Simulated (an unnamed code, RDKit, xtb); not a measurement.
Molecule: C$_{2}$H$_{2}$F$_{2}$ (charge 0, singlet). SMILES: F/C=C/F

Atoms: F1, C2, C3, F4, H5, H6. Bonds: F1-C2, C2-C3, C2-H5, C3-F4, C3-H6.

Optimised bond lengths (Å) and angles (degrees) at several levels: GFN-FF with xtb; MMFF94 with RDKit; UFF with RDKit; GFN1-xTB with xtb; GFN2-xTB with xtb; B3LYP-D3(BJ)/def2-TZVP with the unnamed code.

```tsv
coordinate	GFN-FF	MMFF94	UFF	GFN1-xTB	GFN2-xTB	B3LYP-D3(BJ)/def2-TZVP
F1-C2	1.342	1.345	1.358	1.333	1.335	1.345
C2-C3	1.321	(withheld)	1.332	1.319	1.320	1.320
C2-H5	1.078	1.079	1.085	1.082	1.079	1.081
C3-F4	1.342	1.345	1.358	1.333	1.335	1.345
F1-C2-C3	122.4	(withheld)	120.2	119.6	120.6	120.2
F1-C2-H5	117.4	(withheld)	119.5	113.6	113.7	114.5
```

### Question
Fill in the missing entries.

### Answer

- C2-C3, MMFF94: 1.326
- F1-C2-C3, MMFF94: 121.7
- F1-C2-H5, MMFF94: 111.9
